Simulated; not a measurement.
The gradient vanishes at this geometry of MoO2.

```xyz
3

Mo     0.0028     0.0361    -0.6302
O      1.3870     0.0046     0.3226
O     -1.3897    -0.0406     0.3076
```
Charge 0, spin multiplicity 1.

Problem. Minimum or saddle, according to r2SCANh/def2-TZVP with def2 ECPs, unrestricted?

Solution. Minimum. Harmonic wavenumbers (cm⁻¹): 311, 992, 1047. At this level the state lies 22.66 kJ/mol above the end found at multiplicity 3. With <S²> = 0.97, this M_S = 0 solution mixes singlet and triplet and is not a pure singlet. Spin–orbit coupling is left out, which matters for heavy atoms.
